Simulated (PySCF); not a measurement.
NMR problem set

Relativity neglected, fast rotation and ring inversion assumed for equivalent nuclei, gas phase, a single conformation. NMR shieldings at PBE0/pcSseg-1/GIAO; PBE0-D3(BJ)/def2-SVP structure; J couplings at B3LYP/pcJ-1 (spin–dipole term left out of most H,H and C,H couplings); PySCF 2.14.

δ = σ(ref) − σ, references computed at the same level: TMS for ¹H (σ = 31.27 ppm) and ¹³C (σ = 184.41 ppm). Multiplet labels drop J under 1 Hz and among equivalent protons, and merge close values. Unscaled 3J(H,H) run several per cent high. One-bond C–F couplings are unscaled and too large by tens of Hz. Couplings to H on boron are left out. Carbons bonded to boron are broad in practice. Shifts are as computed. Against solution values, carbons near 30 ppm lie about +2 ppm off and those near 130 ppm about +5 ppm. Of 1211 compounds with measured shifts, 218 miss one by over three times the rms of a fit or turn the order of signals round; such compounds aren't used in these exercises.

Task: C₆H₆BF. ¹H NMR (400 MHz, computed): δ 8.21 (dd, J = 9.2, 5.9 Hz, 2H), 7.26 (dd, J = 9.3, 9.2 Hz, 2H), 7.15 (br, 2H). ¹³C{¹H} NMR (computed): δ 175.4 (C, d, J = 330.0 Hz), 153.5 (CH, d, J = 7.7 Hz), 143.2 (C), 120.1 (CH, d, J = 17.8 Hz). Identify the compound.

Result: `C1(B)=CC=C(F)C=C1`. 4 carbon signals for 6 carbons: some carbons are equivalent by symmetry or fast rotation. Carbon types of the structure: 2 × C, 4 × CH, leaving 2 H on heteroatoms. δC 175.4: aromatic carbon bearing fluorine; σ withdrawal by the attached heteroatom moves it downfield of the ring CH carbons. δC 153.5, 120.1: aromatic CH. δC 143.2: substituted aromatic carbon. δH 8.21, 7.26: hydrogen on an aromatic CH; it sits in the deshielding region of the aromatic ring current. The protons at 8.21 and 7.26 share a coupling of 9.2 Hz (vicinal, an ortho-type coupling).

The shifts were computed for this structure.

Task: C₄H₅F₃. ¹H NMR (500 MHz, computed): δ 1.13 (tqt, J = 9.7, 6.1, 5.8 Hz, 1H), 0.74 (m, 2H), 0.64 (m, 2H). ¹³C{¹H} NMR (computed): δ 131.7 (C, q, J = 336.4 Hz), 15.0 (CH, q, J = 39.6 Hz), 3.4 (CH2, q, J = 2.3 Hz). Give a structure.

Result: `FC(F)(F)C1CC1`. The formula gives 1 degree of unsaturation (1 ring in the answer). 3 carbon signals for 4 carbons: some carbons are equivalent by symmetry or fast rotation. Carbon types of the structure: 1 × C, 1 × CH, 2 × CH2, which accounts for all hydrogens. δC 131.7: CF3 carbon; 3 electronegative neighbours deshield it. δC 15.0, 3.4: three-membered-ring carbon; carbons of three-membered rings are unusually shielded. δH 1.13, 0.74, 0.64: hydrogen on a three-membered-ring carbon; cyclopropane-type protons are shielded by the ring.

The shifts were computed for this structure.

Wall-clock times with 12 to 14 atoms in the input: PBE0/pcSseg-1 NMR shielding (2 runs), 14 to 22 s each; B3LYP/pcJ-1 indirect spin-spin coupling (2 runs), 41 to 67 s each. They ran on one thread of Arm Neoverse V2 (where recorded). This isn't a like-for-like benchmark. Some hosts were shared with other jobs, which can slow a run.
